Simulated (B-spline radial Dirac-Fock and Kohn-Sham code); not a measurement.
**X-ray scattering factor of Hs⁵⁺**

System: the Hs⁵⁺ ion, configuration 1s2 2s2 2p6 3s2 3p6 3d10 4s2 4p6 4d10 4f14 5s2 5p6 5d10 5f14 6s2 6p6 6d3 (predicted ground configuration).

Level of theory: Dirac-Fock densities; a B-spline atomic structure program. f₀ is the Fourier transform of the spherical electron density, S the Waller-Hartree incoherent function, and s = sin θ/λ. The electron scattering factor follows from the Mott-Bethe formula f_e = 0.023934 Å⁻¹·(Z − f₀)/s².

```tsv
s (Å⁻¹)	f₀	S	f_e (Å)
0	103.000	0.000	–
0.05	102.212	0.786	55.412
0.1	99.959	2.889	19.245
0.15	96.536	5.728	12.195
0.2	92.329	8.767	9.377
0.25	87.719	11.714	7.767
0.3	83.014	14.491	6.645
0.35	78.428	17.120	5.778
0.4	74.087	19.637	5.073
0.45	70.051	22.057	4.485
0.5	66.340	24.379	3.988
0.6	59.845	28.711	3.202
0.7	54.431	32.663	2.617
0.8	49.894	36.322	2.173
0.9	46.056	39.734	1.830
1	42.777	42.909	1.561
1.1	39.941	45.867	1.346
1.2	37.449	48.641	1.173
1.4	33.195	53.701	0.913
1.6	29.565	58.047	0.733
1.8	26.344	61.635	0.603
2	23.478	64.597	0.506
2.5	17.997	70.493	0.345
3	14.764	75.412	0.248
3.5	12.871	79.622	0.186
4	11.452	83.049	0.144
5	8.889	87.876	0.095
6	6.879	91.087	0.067
```

f₀ starts at the number of electrons, 103, and has fallen to half at s ≈ 0.76 Å⁻¹. The sum of ⟨r²⟩ over the electrons is 43.29 bohr². For an ion f_e diverges as s goes to zero, because of the net charge.

Values without a named source are computed, but for edge energies of neutral atoms, which are taken from tables.
